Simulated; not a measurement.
The numbers below are computed, except where a source is named.
The mean radii <r> (bohr) of the occupied orbitals of an atom or ion are listed with their occupations. Code: a radial shooting solver on a logarithmic mesh with Libxc functionals. Model: Dirac Kohn-Sham, LDA (Slater exchange, Perdew-Wang correlation), spin-unpolarised, spherical densities, finite nucleus; Fermi nuclear charge, rms radius of each element as measured or else 0.836 A^(1/3) + 0.57 fm.

orbital  occ.      <r>
1s1/2       2  0.01302
2s1/2       2  0.05358
2p1/2       2  0.04313
2p3/2       4  0.05361
3s1/2       2   0.1351
3p1/2       2   0.1260
3p3/2       4   0.1427
3d3/2       4   0.1217
3d5/2       1   0.1266

Name the element and its charge. Open shells, if any, fill j = l - 1/2 first.

Answer. Z = 95, americium, charge +72: Am72+ in [Ar] 3d5. The 1s radius gives Z: for a bare nucleus <r> = (2 gamma + 1)/(2Z) with gamma = sqrt(1 - (Z/c)^2), 0.01285 bohr for Z = 95, and screening makes it slightly larger (0.01302 here). The occupations add up to 23, and the charge is Z minus that.

Time and hardware: the run behind this needed 0.05 s of wall time on one thread (processor not recorded).
